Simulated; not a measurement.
Reactions of AlClF$_{2}$, SMILES `[F][Al]([F])[Cl]`.

Calculated with an electronic-structure code (gas phase, PBE0-D4/def2-TZVP geometries, no zero-point term in ΔE). CBS: MP2 limit from def2 TZ/QZ plus the TZ coupled-cluster correction, frozen cores. This one scheme is used for every species. Functionals use def2-TZVPP. For Ge outer-core shells are correlated without core-valence functions, which leaves a few kJ/mol of doubt a bond. Scalar relativity is left out up to krypton. Each species was taken in one conformer, which may not be the lowest. Close contacts that the SMILES don't draw, and that count in the energies: F···Al 2.03 Å in `[F][Al]([F])[O]CC(F)(F)F`.

| reaction | CCSD/CBS(def2) (kJ/mol) | MP2/CBS(def2) (kJ/mol) | r2SCAN-D4 (kJ/mol) | PBE-D4 (kJ/mol) | CCSD(T)/CBS(def2) (kJ/mol) |
| --- | --- | --- | --- | --- | --- |
| `[F][Al]([F])[Cl]` + GeH₄ → `[F][Al]([Cl])[GeH3]` + H–F | 142 | 143 | 143 | 122 | 139 |
| `[F][Al]([F])[Cl]` + `OCC(F)(F)F` → `[F][Al]([F])[O]CC(F)(F)F` + HCl | 12 | 13 | 8 | 15 | 9 |
| `[F][Al]([F])[Cl]` + `N=C=O` → `O=C=[N][Al]([F])[Cl]` + H–F | 35 | 34 | 40 | 39 | 36 |
| `[F][Al]([F])[Cl]` + H₂O → `[OH][Al]([F])[F]` + HCl | 23 | 24 | 22 | 23 | 23 |
| `[F][Al]([F])[Cl]` + ethanol → `CC[O][Al]([F])[F]` + HCl | 24 | 25 | 25 | 26 | 24 |

Largest T1 diagnostic: 0.018, for `N=C=O`.

Wall times of runs on species here: PBE0-D4/def2-TZVP vibrational analysis (12 runs), 0.8 s to 2.4 min each. They ran on 2 to 4 threads of various AMD EPYC and Arm Neoverse processors (where recorded), plus one NVIDIA H100 GPU for one of the runs. Some shared hosts and GPUs; development build.
